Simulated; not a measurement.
Basis-set extrapolation for CH4OS2Si, SMILES `SS[SiH]1CO1` (PBE0-D4/def2-TZVP geometry, frozen core, the Gaussian-basis code of the program). Multiplicity 1, RHF reference.

|  | def2-TZVPP | def2-QZVPP |
| --- | --- | --- |
| HF | -1199.142753 | -1199.180046 |
| MP2 correlation | -0.868294 | -0.939548 |
| CCSD(T) correlation | -0.958602 | not run |

Energies in hartree. Use E(X) = E(∞) + A·exp(−7.88·√X) for Hartree–Fock and E(X) = E(∞) + B·X^(−2.97) for correlation, with X = 3 and 4, and add CCSD(T) minus MP2 of the smaller set to the MP2 limit.

Q: What is the CCSD(T) energy at the basis-set limit?

A: HF limit: -1199.180046 + (-0.037293) × 0.13774 = -1199.18518. MP2 limit: -0.939548 + (-0.071254) × 0.74074 = -0.99233. Higher-order term: -0.958602 − (-0.868294) = -0.09031. Total: -1200.26782 hartree, 437.1 kJ/mol below CCSD(T)/def2-TZVPP.

Wall-clock times of runs on this molecule (9 atoms): PBE0-D4/def2-TZVPP single point, 4.3 s; PBE0-D4/def2-TZVP vibrational analysis, 2.8 min. They ran on 4 threads (processor not recorded). The program was a development build.
